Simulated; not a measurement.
Q: The mean radii <r> (bohr) of the occupied orbitals of an atom or ion are listed with their occupations. Calculated with a radial shooting solver on a logarithmic mesh with Libxc functionals: Dirac Kohn-Sham, relativistic LDA (MacDonald-Vosko exchange, VWN5 correlation), spin-unpolarised, spherical densities, finite nucleus; Fermi nuclear charge, rms radius of each element as measured or else 0.836 A^(1/3) + 0.57 fm.

| orbital | occ. | <r> |
|---|---|---|
| 1s1/2 | 2 | 0.01167 |
| 2s1/2 | 2 | 0.04686 |
| 2p1/2 | 2 | 0.03710 |

Name the element and its charge. Open shells, if any, fill j = l - 1/2 first.

A: Z = 102, nobelium, charge +96: No96+ in [He] 2s2 2p2. The 1s radius gives Z: for a bare nucleus <r> = (2 gamma + 1)/(2Z) with gamma = sqrt(1 - (Z/c)^2), 0.01145 bohr for Z = 102, and screening makes it slightly larger (0.01167 here). The occupations add up to 6, and the charge is Z minus that.

The run behind this needed 0.03 s (wall time) on one thread (processor not recorded).
